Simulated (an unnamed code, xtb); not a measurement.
PBE against CCSD(T) for MgHCl, multiplicity 1. Each level is taken at its own relaxed geometries (xtb for GFN-FF, GFN2-xTB; the unnamed code for the rest; where no basis is named, def2-TZVP; correlated levels with the program's default frozen cores; DFT functionals carry a dispersion term only where D3 is named; B3LYP without a tag has the VWN-RPA local term).

The structure compared is the lowest at CCSD(T) among those that both levels reach and that pass the checks made (modes over 15 cm⁻¹, clear bonding, no singlet with degenerate open orbitals and, where defined, T1 under 0.022 for singlets or 0.03 for open shells and <S²> within 0.1 of the pure value). Its geometry at CCSD(T):

```xyz
3

Mg     0.1680     0.0000    -0.0311
H      1.8216     0.0000    -0.3375
Cl    -1.9895     0.0000     0.3686
```
Charge 0, spin multiplicity 1.

| quantity | GFN-FF | GFN2-xTB | B3LYP/6-31G* | HF | LDA/6-31G* | PBE | CCSD(T) | PBE − CCSD(T) |
|---|---|---|---|---|---|---|---|---|
| mean Cl–Mg bond (Å) | 2.314 | 2.108 | 2.211 | 2.194 | 2.195 | 2.201 | 2.194 | +0.007 |
| mean Mg–H bond (Å) | 1.763 | 1.571 | 1.692 | 1.688 | 1.704 | 1.695 | 1.682 | +0.014 |
| highest mode (cm⁻¹) | - | 1511 | 1660 | 1716 | 1614 | 1629 | 1670 | -41 |
| harmonic zero-point energy (kcal/mol) | - | 3.08 | 3.97 | 4.08 | 3.86 | 3.85 | 3.98 | -0.13 |

A dash: that level gave no like point that passes the checks, or, for GFN-FF, its modes and saddle points are not compared.

The ab initio and DFT runs are restricted. Only some starts were tried; other isomers or loose complexes may lie lower. Modes are matched by rank, not by symmetry. 

CCSD(T) is a level with limits of its own, so these are differences from it and not errors. Differences are taken before rounding.
CCSD(T): Frozen core orbitals: 6, fewer than the noble-gas cores hold.
GFN-FF builds its bonding topology from the geometry at which each relaxation starts.
Bonds are judged by distance (1.2 times the sum of covalent radii, 1.32 for bridging hydrogen, 1.5 where pieces are held stiffly; atoms across a flat four-ring of two O, N, S or halogen bridges, and doubly bridged s-block atoms, are not joined).
